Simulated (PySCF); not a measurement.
Ligands exchanged one at a time, Si OH-NH2. Gas-phase values, no solvent. One relaxed conformer stands for each flexible species; it need not be the lowest. Strings in code marks are SMILES.

The T1 excitation (TDA) from two functionals at the same geometries (B3LYP-D3(BJ)/def2-TZVP), both in PySCF: PBE-D3(BJ)/def2-TZVP and B3LYP-D3(BJ)/def2-TZVP. B3LYP has the VWN-RPA correlation part, as in Gaussian. Excitations are Tamm–Dancoff values on a coarser integration grid. The basis has no diffuse functions, so Rydberg states are missing or too high.

| species | B3LYP-D3(BJ)/def2-TZVP (eV) |
|---|---|
| 0 of 4 OH replaced by NH2 | 7.46 |
| 1 of 4 OH replaced by NH2 (`N[Si](O)(O)O`) | 6.17 |
| 2 of 4 OH replaced by NH2 (`N[Si](N)(O)O`) | 6.11 |
| 3 of 4 OH replaced by NH2 (`N[Si](N)(N)O`) | 5.94 |
| 4 of 4 OH replaced by NH2 (`N[Si](N)(N)N`) | 5.71 |

**Question.** What does PBE-D3(BJ)/def2-TZVP give for each?

**Answer.** 
- 0 of 4 OH replaced by NH2: 6.76
- 1 of 4 OH replaced by NH2 (`N[Si](O)(O)O`): 5.63
- 2 of 4 OH replaced by NH2 (`N[Si](N)(O)O`): 5.57
- 3 of 4 OH replaced by NH2 (`N[Si](N)(N)O`): 5.41
- 4 of 4 OH replaced by NH2 (`N[Si](N)(N)N`): 5.16
Over these rows, the whole series from 0 to 4 replaced, PBE minus B3LYP-D3(BJ): mean -0.57 eV, from -0.70 eV to -0.54 eV.
